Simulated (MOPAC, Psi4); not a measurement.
Intermolecular potential of C3H6O ··· O2S (SMILES CC(C)=O and O=S=O). Monomers: optimised at B3LYP-D3(BJ) (def2-TZVP), held rigid. Orientation: lowest of the rigid-body minima from ten starts at GFN2-xTB (searched outside a hard wall at short contacts). R is the distance of the centres of mass, along which the second monomer moves. The shortest distances reach bonding range, where SAPT0 and rigid monomers are unreliable.

Levels: PM7, restricted, heats of formation (MOPAC); BLYP/def2-TZVP, counterpoise-corrected (Psi4); SAPT0/jun-cc-pVDZ, frozen core (Psi4).

Interaction energies in kJ/mol:

| R / Å | PM7 | BLYP/def2-TZVP |
|---|---|---|
| 2.95 | 7.56 | 49.79 |
| 3.17 | -6.62 | 12.54 |
| 3.35 | -10.97 | -2.46 |
| 3.58 | -13.43 | -10.47 |
| 3.90 | -14.90 | -12.13 |
| 4.16 | -14.96 | -10.68 |
| 4.69 | -12.65 | -7.03 |
| 5.36 | -8.92 | -4.19 |
| 6.36 | -5.27 | -2.27 |
| 7.64 | -3.13 | -1.16 |

**Question.** Estimate the SAPT0/jun-cc-pVDZ values at these points.

**Answer.** 2.95: -4.49; 3.17: -22.81; 3.35: -30.11; 3.58: -32.36; 3.90: -28.61; 4.16: -23.80; 4.69: -15.23; 5.36: -8.73; 6.36: -4.28; 7.64: -2.06 (kJ/mol).
